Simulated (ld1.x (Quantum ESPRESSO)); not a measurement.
# nobelium (No) TM: all-electron and pseudo phase curves

- Element: nobelium (No)
- Generator: ld1.x (Quantum ESPRESSO) 7.5
- Type: norm-conserving Troullier–Martins (Kleinman–Bylander form)
- Functional: LDA (PZ)
- Relativity: scalar-relativistic
- Frozen core: [Xe] 4f14 5d10
- Valence charge: 24
- Reference configuration: 5f14 6s2 6p6 6d0 7s1.5 7p0 (charge +0.5)
- Partial waves: 6p (bound): rc 1.65 bohr; 6d (bound, empty): rc 3.90 bohr; 5f (bound): rc 1.15 bohr; 6s (bound): rc 1.15 bohr
- Local potential: the s channel
- Core correction: a·sin(br)/r model core, default radius (core density twice the valence density)

Occupied shells without a wave of their own: 7s. They enter only through the test configuration that unscreens the potential, and ld1.x also counts them in the model core charge.

The phase is arctan(r·u′/u) with u = r·R(r), unwrapped; energies in Ry, scanned from -7 to 5 Ry. A pole is an energy at which the radial function vanishes at the test radius. The pseudo phase is shifted by a multiple of π to meet the all-electron one at the reference energy, and phase errors are pseudo minus all-electron; the curves can meet again beyond the range given. Levels narrower than the energy grid can be missing from the lists of poles. n/a: not evaluated, since a narrow level or a reset projector energy made the automatic matching unsafe.

```tsv
channel	radius (bohr)	reference energy (Ry)	poles, all-electron	poles, pseudo	unbroken range about the reference energy with phases within 0.05 rad	phase error 1 Ry above the reference energy (rad)
s	4.24	-4.98	-0.11, 3.01	-0.12, 2.94	below 1.0	+0.000
p	4.24	-2.15	0.80, 4.34	0.78, 4.22	n/a	n/a
d	4.24	-0.23	0.00, 2.30	0.00, 2.43	below 0.7	+0.054
f	4.24	-0.69	1.59, 4.55	1.60, 4.61	below 2.7	+0.001
```

ld1.x takes every shell without a wave as core, so the model core holds the 7s electrons as well and exchange and correlation see them twice. This cancels in the reference configuration, but the file is broken for other ones, and its errors say nothing about a proper core correction.

Phases in the d channel:

| E (Ry) | all-electron | pseudo |
| --- | --- | --- |
| -7.00 | 1.480 | 1.480 |
| -6.48 | 1.477 | 1.477 |
| -5.96 | 1.472 | 1.472 |
| -5.44 | 1.468 | 1.468 |
| -4.92 | 1.462 | 1.462 |
| -4.40 | 1.456 | 1.456 |
| -3.88 | 1.448 | 1.448 |
| -3.36 | 1.438 | 1.438 |
| -2.84 | 1.425 | 1.425 |
| -2.32 | 1.408 | 1.408 |
| -1.80 | 1.382 | 1.383 |
| -1.28 | 1.339 | 1.339 |
| -0.76 | 1.228 | 1.229 |
| -0.24 | -0.776 | -0.776 |
| 0.28 | -1.770 | -1.766 |
| 0.80 | -2.434 | -2.365 |
| 1.32 | -4.372 | -4.326 |
| 1.84 | -4.627 | -4.608 |
| 2.36 | -4.721 | -4.703 |
| 2.88 | -4.795 | -4.768 |
| 3.40 | -4.908 | -4.844 |
| 3.92 | -5.460 | -5.019 |
| 4.44 | -7.500 | -6.564 |
| 4.96 | -7.727 | -7.614 |

Cost: the run behind this needed 5.4 s (wall time) on one thread (processor not recorded).
